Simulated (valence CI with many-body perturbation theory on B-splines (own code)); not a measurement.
# E1 line list for Db C

Calculated by relativistic CI+MBPT: four valence electrons over a frozen Dirac-Fock core [He], radial functions for each j: 11 s, 11 p, 9 d, 7 f, 5 g, 2 h, 1 i, with the one-electron correlation potential Σ1, the two-electron term Σ2, the three-electron term Σ3, Breit, model QED; selected CI, second order for the rest (own B-spline code, finite nucleus).

No measured spectrum was set against this ion. As an estimate, large intervals hold to a few tenths of a per cent, small ones and those within an open d or f shell to about a per cent. Among the levels kept, up to 270 cm⁻¹ of a level comes from second order outside the variational space, and about a tenth of that is noise between levels of different J, which matters for small intervals.

Lines 101 to 150 of 281 in falling wavelength, among levels below 277110 × 10³ cm⁻¹, chosen from the strongest by gf and those to the six lowest levels. Wavelengths and rates use the calculated energies. Electric multipoles are in the length gauge, E1 and E2 with the static RPA response of the core. Weak lines are less certain than strong ones. Lines between different terms over intervals too small for the method are left out, as are lines whose strength nearly cancels. The highest levels of a list are the least certain.

Levels are named by their leading jj configuration (3d3/2^4 stands for four electrons in 3d with j = 3/2), which in mixed levels can hold well under half, so a name can repeat and another be missing. Letters in brackets count levels of one name in rising energy.

```
λ vac (nm)                           Upper                       Lower   A (s⁻¹)  log gf  Branch %
    0.1452  (2s 2p1/2 2p3/2 3p1/2) J=2 [c]      (2s^2 2p1/2 3p1/2) J=1  5.26e+14   -0.08      27.3
    0.1452  (2s 2p1/2 2p3/2 3p1/2) J=1 [b]      (2s^2 2p1/2 3p1/2) J=1  5.39e+14   -0.29      19.1
    0.1452     (2s 2p1/2 2p3/2 3s) J=1 [b]         (2s^2 2p1/2 3s) J=0  2.08e+14   -0.70       7.7
    0.1452  (2s 2p1/2 2p3/2 3p1/2) J=1 [c]      (2s^2 2p1/2 3p1/2) J=0  5.51e+14   -0.28      23.2
    0.1451      (2s 2p1/2 2p3/2 3p1/2) J=0      (2s^2 2p1/2 3p1/2) J=1  5.31e+14   -0.78      17.8
    0.1451         (2s 2p1/2 2p3/2 3s) J=0         (2s^2 2p1/2 3s) J=1  7.09e+14   -0.65      25.6
    0.1450          (2s 2p1/2^2 2p3/2) J=1          (2s^2 2p1/2^2) J=0  5.61e+14   -0.28     100.0
    0.1450          (2s 2p1/2 2p3/2^2) J=0      (2s^2 2p1/2 2p3/2) J=1  4.29e+14   -0.87      99.5
    0.1448     (2s 2p1/2 2p3/2 3s) J=2 [c]         (2s^2 2p1/2 3s) J=1  5.14e+14   -0.09      34.2
    0.1448     (2s 2p1/2 2p3/2 3s) J=1 [c]         (2s^2 2p1/2 3s) J=1  1.57e+14   -0.83      11.3
    0.1448          (2p1/2^2 2p3/2 3s) J=2         (2s 2p1/2^2 3s) J=1  4.10e+14   -0.19      34.5
    0.1447     (2s 2p1/2 2p3/2 3s) J=1 [c]         (2s^2 2p1/2 3s) J=0  3.77e+14   -0.45      27.3
    0.1446      (2s 2p1/2 2p3/2^2) J=2 [b]      (2s^2 2p1/2 2p3/2) J=2  7.76e+14    0.09      92.1
    0.1446      (2s 2p1/2 2p3/2^2) J=1 [a]      (2s^2 2p1/2 2p3/2) J=2  7.85e+13   -1.13       9.3
    0.1446          (2p1/2^2 2p3/2 3s) J=1         (2s 2p1/2^2 3s) J=1  3.19e+14   -0.52      13.0
    0.1445           (2p1/2^2 2p3/2^2) J=0      (2s 2p1/2^2 2p3/2) J=1  8.58e+14   -0.57     100.0
    0.1445      (2s 2p1/2 2p3/2^2) J=1 [b]      (2s^2 2p1/2 2p3/2) J=2  4.36e+14   -0.39      95.9
    0.1444      (2s 2p1/2 2p3/2^2) J=2 [b]      (2s^2 2p1/2 2p3/2) J=1  6.54e+13   -0.99       7.8
    0.1444      (2s 2p1/2 2p3/2^2) J=1 [a]      (2s^2 2p1/2 2p3/2) J=1  7.66e+14   -0.14      90.2
    0.1443      (2s 2p1/2 2p3/2^2) J=1 [b]      (2s^2 2p1/2 2p3/2) J=1  1.63e+13   -1.82       3.6
    0.1442          (2s^2 2p1/2 4p1/2) J=1         (2s^2 2p1/2 3s) J=1  1.85e+14   -0.76      36.2
    0.1442          (2s^2 2p1/2 4p1/2) J=1         (2s^2 2p1/2 3s) J=0  9.20e+13   -1.07      18.0
    0.1439           (2p1/2^2 2p3/2^2) J=2      (2s 2p1/2^2 2p3/2) J=2  4.23e+14   -0.18      51.2
    0.1438          (2s^2 2p1/2 4p1/2) J=0         (2s^2 2p1/2 3s) J=1  3.24e+14   -1.00      63.1
    0.1437                (2s 2p3/2^3) J=1          (2s^2 2p3/2^2) J=2  7.26e+14   -0.17      71.9
    0.1429             (2p1/2 2p3/2^3) J=2      (2s 2p1/2 2p3/2^2) J=3  2.08e+14   -0.50      16.6
    0.1424             (2p1/2 2p3/2^3) J=1  (2s 2p1/2 2p3/2^2) J=2 [a]  2.52e+14   -0.64      19.8
    0.1315             (2s^2 2p1/2 3s) J=1          (2s^2 2p3/2^2) J=2  1.25e+09   -6.01       0.0
    0.1227          (2s 2p1/2^2 3p1/2) J=1          (2s^2 2p3/2^2) J=2  2.76e+08   -6.73       0.0
    0.1030          (2s^2 2p1/2 3d3/2) J=2          (2s^2 2p3/2^2) J=2  1.90e+10   -4.82       0.0
    0.1027          (2s^2 2p1/2 3d3/2) J=1          (2s^2 2p3/2^2) J=2  3.28e+06   -8.81       0.0
   0.09955          (2s 2p1/2^2 3p3/2) J=2          (2s^2 2p3/2^2) J=2  3.83e+05   -9.55       0.0
   0.09943          (2s 2p1/2^2 3p3/2) J=1          (2s^2 2p3/2^2) J=2  2.02e+09   -6.05       0.0
   0.09868          (2s^2 2p1/2 3d5/2) J=3          (2s^2 2p3/2^2) J=2  2.52e+08   -6.59       0.0
   0.09867          (2s^2 2p1/2 3d5/2) J=2          (2s^2 2p3/2^2) J=2  3.97e+09   -5.54       0.0
   0.07565             (2p1/2 2p3/2^3) J=1      (2s 2p1/2^2 2p3/2) J=1  6.24e+11   -3.79       0.0
   0.07560             (2p1/2 2p3/2^3) J=2      (2s 2p1/2^2 2p3/2) J=1  5.21e+10   -4.65       0.0
   0.07545                (2s 2p3/2^3) J=2      (2s^2 2p1/2 2p3/2) J=2  8.82e+10   -4.42       0.0
   0.07540      (2s 2p1/2 2p3/2^2) J=1 [a]          (2s^2 2p1/2^2) J=0  4.49e+11   -3.94       0.1
   0.07539                (2s 2p3/2^3) J=2      (2s^2 2p1/2 2p3/2) J=1  5.56e+10   -4.63       0.0
   0.07536      (2s 2p1/2 2p3/2^2) J=1 [b]          (2s^2 2p1/2^2) J=0  2.88e+10   -5.13       0.0
   0.07497             (2p1/2 2p3/2^3) J=1      (2s 2p1/2^2 2p3/2) J=2  9.42e+10   -4.62       0.0
   0.07492             (2p1/2 2p3/2^3) J=2      (2s 2p1/2^2 2p3/2) J=2  8.93e+10   -4.43       0.0
   0.07478                (2s 2p3/2^3) J=1      (2s^2 2p1/2 2p3/2) J=2  1.01e+11   -4.60       0.0
   0.07472                (2s 2p3/2^3) J=1      (2s^2 2p1/2 2p3/2) J=1  6.24e+11   -3.80       0.1
   0.07358          (2s^2 2p1/2 3p1/2) J=1      (2s 2p1/2^2 2p3/2) J=1  4.70e+11   -3.94       1.8
   0.07314          (2s^2 2p1/2 3p1/2) J=0      (2s 2p1/2^2 2p3/2) J=1  2.39e+13   -2.72      49.8
   0.07294          (2s^2 2p1/2 3p1/2) J=1      (2s 2p1/2^2 2p3/2) J=2  8.17e+11   -3.71       3.2
   0.07208         (2s 2p1/2 2p3/2 3s) J=3  (2s 2p1/2 2p3/2^2) J=2 [b]  5.70e+13   -1.51       5.4
   0.07205     (2s 2p1/2 2p3/2 3s) J=1 [a]  (2s 2p1/2 2p3/2^2) J=1 [b]  8.74e+13   -1.69       4.2
```

Timing: the run behind this took 2.7 min (wall time) on one thread of Arm Neoverse V2. The host was shared, so the time is rough.
